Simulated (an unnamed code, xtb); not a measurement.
## Al2FH5Si: which of two structures lies lower

Structure a is `[F][AlH][AlH][SiH3]`, a singlet and structure b is a singlet given by its coordinates. Both are isolated molecules in the gas phase, relaxed with BLYP-D3(BJ)/def2-SVP; the shapes shown needn't be the lowest conformers.

a (Å):

```yaml
atoms:
  - { symbol: Al, position_ang: [-2.3159, -2.7875, -0.8396] }
  - { symbol: Al, position_ang: [-2.9765, -0.5496, 0.2959] }
  - { symbol: F, position_ang: [-1.9644, -4.0795, 0.1953] }
  - { symbol: Si, position_ang: [-1.3327, 1.1700, 0.9930] }
  - { symbol: H, position_ang: [-2.1545, -3.1357, -2.3945] }
  - { symbol: H, position_ang: [-4.5172, -0.2000, 0.5829] }
  - { symbol: H, position_ang: [-1.5995, 2.4751, 0.2864] }
  - { symbol: H, position_ang: [0.0934, 0.7865, 0.7015] }
  - { symbol: H, position_ang: [-1.4341, 1.4381, 2.4729] }
```

b (Å):

```xyz
9

Al   -2.2095   -3.1111   -0.8167
Al   -1.5142   -0.8451   -2.1149
F    -2.4040   -4.2217    0.4278
Si   -0.6406   -0.1074    0.0949
H    -0.4779   -1.4446   -3.1766
H    -2.9622   -0.3328   -2.5639
H     0.4261   -1.0355    0.6207
H    -1.7188   -0.0711    1.1494
H    -0.0345    1.2721    0.0389
```

Close contacts (Å): Al1–Al2 2.70, Al1–F3 1.68, Al2–Si4 2.49, Al2–H5 1.60, Al2–H6 1.60, Si4–H7 1.51, Si4–H8 1.51, Si4–H9 1.51.

**Question.** Estimate which is lower in electronic energy at CCSD(T)/def2-SVP + ΔMP2/def2-TZVPP, and by roughly how much.

**Answer.** Too close to call at this level: CCSD(T)/def2-SVP + ΔMP2/def2-TZVPP gives E(b) − E(a) = +0.071 eV.

The same difference at several levels:

| level | geometry | E(b) − E(a) (eV) | departure from the last row (eV) | job, with rough time for the two |
| --- | --- | --- | --- | --- |
| BLYP-D3(BJ)/def2-SVP | BLYP-D3(BJ)/def2-SVP | −0.059 | −0.130 | optimisation, 5.6 min |
| HF/def2-SVP | BLYP-D3(BJ)/def2-SVP | +0.370 | +0.299 | part of the CCSD(T) run |
| MP2/def2-SVP | BLYP-D3(BJ)/def2-SVP | +0.127 | +0.056 | part of the CCSD(T) run |
| CCSD(T)/def2-SVP | BLYP-D3(BJ)/def2-SVP | +0.090 | +0.019 | single point |
| CCSD(T)/def2-SVP + ΔMP2/def2-TZVPP | BLYP-D3(BJ)/def2-SVP | +0.071 |  | single point, 58 s |

BLYP-D3(BJ)/def2-SVP puts the two in the other order. The largest departure from CCSD(T)/def2-SVP + ΔMP2/def2-TZVPP is that of HF/def2-SVP, 0.299 eV. Levels run at GFN2-xTB geometries aren't shown. The last row adds to CCSD(T) the change of the MP2 difference between the two basis sets, here −0.019 eV.

With harmonic frequencies from BLYP-D3(BJ)/def2-SVP (ideal gas, rigid rotor, one conformer each, 298.15 K, 1 atm): on the last row, ΔE + ΔZPE = +0.067 eV. A mode under 50 cm⁻¹ makes harmonic enthalpies and free energies unreliable, so none is given.

The correlated steps freeze 16 core orbitals. Run with the unnamed code; the last row on 1 thread of Intel(R) Xeon(R) Processor @ 2.50GHz (Skylake/Cascade Lake) on a shared host.

Cost: 14 timed runs behind this (inputs of 9 atoms), on one thread of Intel Xeon at 2.5 GHz (Skylake/Cascade Lake). The machines were shared, so the times are rough. The unnamed code was a development build.
